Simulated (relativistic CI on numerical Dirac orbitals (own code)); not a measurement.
**Cf³⁰⁺: sensitivity of the levels to the model**

Base calculation: Dirac-Coulomb-Breit CI, orbitals from a KLI potential per configuration, a model potential for QED, unscaled Slater integrals.

Configurations in the expansion (outside the closed core [Kr] 4d10 4f14): 5s²5p⁶, 5s²5p⁵5d, 5s5p⁶5d, 5s²5p⁵5f, 5s²5p⁵5g, 5s5p⁶5f, 5s²5p⁵6s, 5s5p⁶5g, 5s²5p⁵6p, 5p⁶5d², 5p⁵5d³, 5p⁵5d²5f, 5p⁵5d²5g, 5p⁵5d²6s. Double excitations out of closed p, d and f shells are left out; levels of such configurations are missing from the list, as are those of other unlisted configurations, and high levels can miss mixing partners. These lack a partner that the ground configuration has and come out too high: 5s²5p⁵6p.

Variants: (1) P86 correlation estimate; (2) configuration mixing switched off; (3) one mean potential for all configurations. Shifts of the energy above 5s²5p⁶ ¹S0, in eV, for the lowest level and the first level of each name with at least 55 % of one term (blank where a level changes its place among those of its configuration and J or its character, or is not in the variant):

```
        Level     Base    Δ(1)    Δ(2)    Δ(3)
   5s²5p⁶ ¹S0    0.000   0.000   0.000   0.000
5s²5p⁵5d ³P°0  115.421  +0.191  -0.064  -0.091
5s²5p⁵5d ³P°1  118.922  +0.191  -0.064  -0.091
5s²5p⁵5d ³F°3  120.779  +0.191  +0.129  -0.092
5s²5p⁵5d ³F°4  135.865  +0.192  +0.243  -0.092
5s²5p⁵5d ³D°3  141.448  +0.191  -0.041  -0.092
5s²5p⁵5d ³F°2  221.326  +0.192  +0.284  -0.094
 5s²5p⁵5f ³D1  285.129  +0.393  +4.572  -0.200
 5s²5p⁵5f ³D2  289.284  +0.399  +3.203  -0.201
 5s²5p⁵5f ³G4  293.061  +0.419  +0.096  -0.208
 5s²5p⁵5f ³F3  294.437  +0.415  +0.519  -0.206
 5s²5p⁵5f ³G5  295.503  +0.419  +0.147  -0.209
 5s²5p⁵5f ¹F3  296.672  +0.414  +1.133  -0.205
 5s²5p⁵5f ³F4  300.144  +0.418  -0.014  -0.204
 5s²5p⁵5f ¹D2  302.720  +0.414  +0.493  -0.198
  5s5p⁶5d ³D1  314.662  +0.281  -4.533  -0.146
  5s5p⁶5d ³D2  315.197  +0.277  -2.680  -0.144
5s²5p⁵6s ³P°2  321.088  +1.311  -0.051  -0.256
5s²5p⁵6s ¹P°1  322.663  +1.311  -0.064  -0.243
  5s5p⁶5d ³D3  328.793  +0.266  -0.709  -0.133
  5s5p⁶5d ¹D2  333.564  +0.259  -0.444  -0.131
 5s²5p⁵5f ³G3  394.988  +0.420  +0.156  -0.196
```

At this charge energies of transitions that change n are usually good to better than 1 %, and those within a shell (Δn = 0) to a few per cent.

Ionisation energy from the two ground configurations alone: base 1003.33 eV; P86 correlation estimate 1005.18 eV. The NIST ASD value (theoretical) is 1010 eV.

LS names give the leading component of a level, which can be under half, so a name can repeat, a term be missing and a line seem to break the LS rules.

Cost: 4 timed runs behind this took 0.89 to 1.9 s of wall time each, on one thread of Intel Xeon Platinum 8375C (Ice Lake). The hosts were shared with other jobs.
